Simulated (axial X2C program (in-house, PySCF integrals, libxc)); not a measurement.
# Levels of TsF⁺ by electron attachment to TsF²⁺ (EOM-EA-CCSD)

Computed with an axial X2C code built on PySCF integrals: two-component X2C with atomic mean-field Coulomb and Gaunt terms, Gaussian nuclei, basis Ts dyall-acv3z, F dyall-av3z with contracted cores.

R = 2.228 Å (1.045 times 2.132 Å, the PBE0 minimum at charge 1 for the lowest determinant).

Levels of TsF⁺ obtained by attaching an electron to TsF²⁺:

```tsv
Ω	binding energy (eV)	above lowest (cm⁻¹)	attached spinor	one-particle weight
3/2	15.069	0	93% Ts pπ	0.98
1/2	13.471	12890	51% Ts pσ, 20% Ts pπ, 12% F pσ	0.97
1/2	9.092	48212	74% Ts sσ, 7% Ts dσ, 7% F sσ	0.98
1/2	7.319	62513	48% Ts pπ, 20% Ts dπ, 15% Ts pσ	0.98
3/2	6.997	65111	97% Ts dδ	0.74
5/2	6.524	68923	99% Ts dδ	0.98
```

This point took 26 s on 1 thread of Arm Neoverse N1, on a shared host.

Reference electrons by ω block (each with its −ω partner): 1/2: 34, 3/2: 18, 5/2: 8, 7/2: 2. 12 electrons of TsF²⁺ correlated (inner shells frozen), 92 natural virtual spinors (a truncated set); levels can be off by some tenths of an eV. Roots sought by Ω: (1/2: 5, 3/2: 4, 5/2: 2, 7/2: 1); rows need 60 % one-particle weight and stop where some Ω has no more roots. Missing are any skipped roots, higher Ω and states of a further excitation; these come out far too high here and may in truth be low or lowest. T1 of the reference 0.039 (Lee–Taylor). The reference was not checked to be the lowest state of its species. Number of frozen shells: Ts 6 s, 5 p, 4 d, 2 f; F 1 s. Large amplitudes in the reference (orbital relaxation or multireference character) lower the reliability. Left out with split weight: Ω = 3/2 at 6.95 eV (0.29).
